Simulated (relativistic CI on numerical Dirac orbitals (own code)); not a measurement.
## Rn62+: sensitivity of the levels to the model

Base calculation: Dirac-Coulomb-Breit CI, KLI orbitals optimised for each configuration, model QED, unscaled Slater integrals.

Configurations in the expansion (outside the closed core [Ne]): 3s2 3p6 3d6, 3s2 3p5 3d7, 3s2 3p4 3d8, 3s 3p6 3d7, 3p6 3d8, 3s 3p5 3d8, 3s2 3p6 3d5 4s, 3s2 3p6 3d5 4p, 3s2 3p4 3d7 4s, 3s2 3p6 3d5 4d, 3s2 3p5 3d6 4s, 3s2 3p6 3d5 4f, 3s2 3p6 3d4 4s2, 3s 3p6 3d6 4s, 3p6 3d7 4s, 3s2 3p6 3d5 5s. Levels of other configurations are missing.

Variants: (1) only the first configuration; (2) one mean potential for all configurations. Shifts of the energy above 3s2 3p6 3d6 3F_4, in eV, for the lowest level and the first level of each name with at least 55 % of one term (blank where a level changes its place among those of its configuration and J or its character, or is not in the variant):

| Level | Base | Δ(1) | Δ(2) |
| --- | --- | --- | --- |
| 3s2 3p6 3d6 3F_4 | 0.000 | 0.000 | 0.000 |
| 3s2 3p6 3d6 3P_0 | 34.158 | +1.969 | -0.004 |
| 3s2 3p6 3d6 5D_3 | 135.325 | -0.464 | +0.026 |
| 3s2 3p6 3d6 3H_6 | 144.982 | -1.294 | +0.026 |
| 3s2 3p6 3d6 3G_5 | 145.336 | -0.917 | +0.025 |
| 3s2 3p6 3d6 3P_1 | 175.510 | +0.853 | +0.019 |
| 3s2 3p6 3d6 3F_3 | 176.514 | +0.645 | +0.020 |
| 3s2 3p6 3d6 5D_2 | 276.589 | -0.359 | +0.052 |
| 3s2 3p6 3d6 5D_0 | 279.808 | -0.178 | +0.051 |
| 3s2 3p6 3d6 3H_5 | 288.259 | -1.108 | +0.052 |
| 3s2 3p6 3d6 1I_6 | 291.700 | -1.447 | +0.052 |
| 3s2 3p6 3d6 1S_0 | 368.218 | +2.399 | +0.037 |
| 3s2 3p5 3d7 5G°_6 | 531.362 |  | -0.170 |
| 3s2 3p5 3d7 3P°_0 | 545.116 |  | -0.171 |
| 3s2 3p5 3d7 3F°_4 | 564.093 |  | -0.171 |
| 3s2 3p5 3d7 5G°_5 | 674.959 |  | -0.169 |
| 3s2 3p5 3d7 3I°_7 | 698.441 |  | -0.169 |

At this charge energies of transitions that change n are usually good to better than 1 %, and those within a shell (Δn = 0) to a few per cent.

Ionisation energy from the two ground configurations alone: base 6807.26 eV. The NIST ASD value (theoretical) is 6807 eV.

LS names give the leading component of a level, which can be under half, so a name can repeat, a term be missing and a line seem to break the LS rules.

Run times: 3 timed runs behind this needed 0.06 to 1.8 s of wall time each, on one thread (processor not recorded).
